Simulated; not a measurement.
The gradient vanishes at this geometry of GaH2(NH2) (point group Cs).

```xyz
6

Ga     0.3587     0.7422     0.0000
H      1.9404     0.5945     0.0000
H     -0.3400     2.1562     0.0000
N     -0.7911    -0.7648     0.0000
H     -0.5839    -1.3640    -0.8074
H     -0.5839    -1.3640     0.8074
```
Charge 0, spin multiplicity 1.

A frequency calculation with PBE/def2-TZVP, restricted as run follows. What does it show?

First-order saddle, 472i cm⁻¹. Harmonic wavenumbers (cm⁻¹): 472i, 474, 537, 584, 650, 742, 793, 1517, 1860, 1915, 3369, 3445. The lowest imaginary mode moves mainly H6, H5, H2, H3. Stepping along it and relaxing lowers the energy by 12.9 kcal/mol: the bonds are kept, in a shape that is trigonal planar (that point against this one: Ga–N 1.83 against 1.90 Å; sorted bond angles differing by up to 14°; H–Ga–N–H torsions 0/180° against 57/123°), and the point group is then C2v (minimum).
